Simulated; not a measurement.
Md I, 101 electrons, occupied as [Rn] 5f13 6d2 (not the ground configuration). Calculated with a radial shooting solver on a logarithmic mesh with Libxc functionals: non-relativistic Kohn-Sham, PBE, spin-polarised, spherical densities, point nucleus; open shells are filled with parallel spins first (spin-orbit coupling, left out, can overturn this in heavy ions); relativity is left out, which matters for an element this heavy.

Local quantities along the radius. ELF = 1/(1 + alpha^2) is the electron localisation function; alpha = (tau - tau_W)/tau_unif compares the Pauli kinetic energy density with that of the uniform gas (summed over spins); -r V(r) is the screened charge that the Kohn-Sham potential of spin up presents (atomic units); r v_xc is r times the local exchange-correlation potential of spin up (hartree bohr).

r (bohr)	ELF	alpha	-r V(r)	r v_xc
0.0005872	0.999	0.02408	100.6	-0.08554
0.000689	0.999	0.02475	100.6	-0.09396
0.0008151	0.999	0.02561	100.5	-0.1042
0.0009565	0.999	0.02661	100.4	-0.1155
0.001131	0.999	0.02791	100.3	-0.1292
0.001328	0.999	0.02944	100.2	-0.1442
0.001571	0.999	0.03145	99.98	-0.1621
0.001843	0.999	0.03388	99.80	-0.1815
0.00218	0.999	0.03714	99.58	-0.2044
0.002559	0.998	0.04119	99.32	-0.2288
0.003027	0.998	0.04682	99.01	-0.2571
0.003552	0.997	0.05406	98.66	-0.2866
0.004202	0.996	0.06459	98.23	-0.3198
0.004971	0.994	0.07968	97.73	-0.3548
0.005833	0.990	0.1007	97.17	-0.3889
0.0069	0.982	0.1342	96.50	-0.4244
0.008097	0.967	0.1840	95.75	-0.4564
0.009579	0.933	0.2684	94.85	-0.4865
0.01124	0.862	0.3993	93.86	-0.5105
0.0133	0.724	0.6181	92.67	-0.5301
0.0156	0.544	0.9158	91.38	-0.5441
0.01846	0.390	1.251	89.84	-0.5572
0.02166	0.336	1.406	88.18	-0.5792
0.02562	0.385	1.264	86.24	-0.6338
0.03007	0.509	0.9821	84.18	-0.7159
0.03557	0.642	0.7461	81.76	-0.8072
0.04208	0.703	0.6507	79.05	-0.8804
0.04938	0.670	0.7012	76.20	-0.9233
0.05841	0.546	0.9121	72.92	-0.9406
0.06855	0.418	1.180	69.52	-0.9491
0.08109	0.402	1.220	65.70	-0.9987
0.09516	0.515	0.9712	61.87	-1.109
0.1126	0.643	0.7458	57.61	-1.221
0.1321	0.648	0.7375	53.35	-1.265
0.1563	0.493	1.013	48.71	-1.238
0.1834	0.352	1.356	44.20	-1.207
0.2169	0.435	1.140	39.51	-1.320
0.2566	0.643	0.7447	34.91	-1.484
0.3011	0.719	0.6257	30.67	-1.537
0.3562	0.594	0.8260	26.45	-1.432
0.418	0.308	1.497	22.64	-1.246
0.4945	0.284	1.590	18.96	-1.222
0.5803	0.566	0.8749	15.78	-1.417
0.6865	0.700	0.6541	12.65	-1.520
0.8056	0.628	0.7696	10.01	-1.479
0.9529	0.458	1.088	7.684	-1.358
1.118	0.365	1.318	5.914	-1.262
1.323	0.418	1.180	4.485	-1.228
1.552	0.528	0.9454	3.443	-1.205
1.836	0.573	0.8633	2.608	-1.135
2.172	0.492	1.016	1.986	-1.017
2.549	0.316	1.472	1.549	-0.8860
3.016	0.154	2.346	1.221	-0.7659
3.539	0.094	3.110	1.005	-0.6864
4.186	0.083	3.321	0.8575	-0.6452
4.912	0.080	3.382	0.7583	-0.6211
5.811	0.067	3.723	0.6568	-0.5765
6.819	0.048	4.445	0.5627	-0.5184
8.067	0.029	5.814	0.4827	-0.4615
9.467	0.015	8.129	0.4312	-0.4219
11.2	0.006	12.75	0.3903	-0.3870
13.14	0.002	22.10	0.3369	-0.3359
15.55	0.000	46.45	0.2532	-0.2530

On this mesh the ELF has minima near r = 0.022, 0.081, 0.18, 0.49, 1.1 bohr, which separate the shells, and maxima near 0.042 (0.70), 0.13 (0.65), 0.30 (0.72), 0.69 (0.70), 1.8 (0.57).

Self-consistent cycle (total energy in hartree, residual of the potential): 1: -32034.16777, 5e+00; 2: -32035.38003, 4e+00; 3: -32035.35337, 6e-01; 4: -32035.78363, 6e-01; 5: -32035.85146, 1e-01; 6: -32035.36198, 7e-01; 7: -32035.85364, 9e-02; 8: -32035.85569, 4e-02; 9: -32035.85608, 9e-03; 10: -32035.85612, 5e-03; 11: -32035.85613, 2e-03; 12: -32035.85613, 7e-04; 13: -32035.85613, 4e-04; 14: -32035.85613, 4e-05; 15: -32035.85613, 2e-05; 16: -32035.85613, 7e-07; 17: -32035.85613, 2e-08; 18: -32035.85613, 1e-09.

Timing: the calculation behind this took 0.42 s on one thread (processor not recorded).
